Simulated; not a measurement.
Born–Oppenheimer molecular dynamics of C$_{2}$H$_{9}$AlO (13 atoms, charge 0, multiplicity 1). It starts from a rough guess of a transition structure, not a stationary point.

Method: UKS PBE-D4/6-31G.

* ensemble: NVE (velocity Verlet)
* time step: 0.5 fs
* steps asked: 150
* starting velocities drawn for: 300 K
* seed: 277429

First frame:

```xyz
13
Properties=species:S:1:pos:R:3
Al -1.314 -0.324 0.927
C 0.827 -1.115 1.122
H -2.327 -1.401 0.493
H -1.726 0.642 2.056
H 0.436 -0.223 0.120
O -0.167 0.583 -0.682
C 0.199 1.332 -1.800
H 1.868 -1.150 0.800
H 0.463 -2.149 1.098
H 0.843 -0.798 2.172
H 0.599 0.672 -2.578
H 0.966 2.066 -1.526
H -0.667 1.864 -2.201
```

**Question.** How far do the bonds stretch over the last three quarters of this one trajectory? (Pairs bonded in most of those frames.)

**Answer.** 
| bond | mean (Å) | spread (Å) | shortest | longest |
| --- | --- | --- | --- | --- |
| Al1–H3 | 1.618 | 0.053 | 1.54 | 1.71 |
| Al1–H4 | 1.634 | 0.081 | 1.51 | 1.75 |
| Al1–O6 | 1.768 | 0.108 | 1.57 | 1.95 |
| C2–H5 | 1.118 | 0.043 | 1.05 | 1.25 |
| C2–H8 | 1.108 | 0.041 | 1.04 | 1.17 |
| C2–H9 | 1.101 | 0.007 | 1.09 | 1.11 |
| C2–H10 | 1.112 | 0.020 | 1.08 | 1.15 |
| O6–C7 | 1.435 | 0.078 | 1.33 | 1.57 |
| C7–H11 | 1.108 | 0.018 | 1.08 | 1.14 |
| C7–H12 | 1.108 | 0.015 | 1.08 | 1.13 |
| C7–H13 | 1.108 | 0.008 | 1.09 | 1.12 |

Mean temperature of the second half: 1132 K. The conserved energy stayed within 0.14 meV per atom of its start (net change 0.097 meV per atom), so the integration is sound. The system heated up, since it started high on the potential surface and ran downhill. A run of 0.075 ps of so small a system gives no equilibrium averages. The orbitals stay closed-shell, which can raise the energy where a bond breaks towards radicals; this wasn't checked here. Limits of this set-up: no polarisation functions.

Time of the run: 7.7 min on 1 CPU thread of a shared host.
